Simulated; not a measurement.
Reactions of `OC1(F)C=N[SiH2]1`.

Calculated with an electronic-structure code (gas phase, PBE0-D4/def2-TZVP geometries, no zero-point term in ΔE). CCSD(T)/CBS adds triple-zeta CCSD(T) − MP2 to the extrapolated MP2 energy (def2 sets, frozen cores). This one scheme is used for every species, atoms too. Functionals use def2-TZVPP. No spin–orbit coupling; open shells (•) take unrestricted orbitals. Spin–orbit coupling would lower the free atoms: a little for C, F, O, Si. One conformer a species, not always the lowest.

```tsv
reaction	CCSD(T)/CBS(def2) (eV)
`OC1(F)C=N[SiH2]1` → `N#COC(F)[SiH3]`	0.64
`OC1(F)C=N[SiH2]1` + H₂ → `FC1C=N[SiH2]1` + H₂O	-0.76
`OC1(F)C=N[SiH2]1` → `N#CC(O)(F)[SiH3]`	?
`OC1(F)C=N[SiH2]1` → `FC1([SiH3])N=CO1`	0.77
`OC1(F)C=N[SiH2]1` → `FC1N=C[SiH2]O1`	?
`OC1(F)C=N[SiH2]1` → `OC(F)=C=N[SiH3]`	0.71
`OC1(F)C=N[SiH2]1` → `O[SiH]1C=C(F)N1`	-2.33
`OC1(F)C=N[SiH2]1` → 2 C• + F• + 4 H• + N• + O• + Si•	?
`OC1(F)C=N[SiH2]1` → `C[SiH](F)N=C=O`	-4.85
```

(1) Fill in the missing values. (Estimate.)

Largest T1 diagnostic: 0.015, for `FC1([SiH3])N=CO1`.

Results:

(1) The program gave: `OC1(F)C=N[SiH2]1` → `N#CC(O)(F)[SiH3]`: -0.08 eV; `OC1(F)C=N[SiH2]1` → `FC1N=C[SiH2]O1`: -1.60 eV; `OC1(F)C=N[SiH2]1` → 2 C• + F• + 4 H• + N• + O• + Si•: +39.98 eV.

Wall-clock times of runs on species here (2 to 10 atoms): PBE0-D4/def2-TZVPP single point (11 runs), 0.05 to 4.9 s each; PBE0-D4/def2-TZVP vibrational analysis (6 runs), 0.15 s to 3.1 min each. They ran on 2 to 4 threads of various AMD EPYC, Arm Neoverse and Intel Xeon processors (where recorded). Some hosts were shared, so the times are rough. The program was a development build.
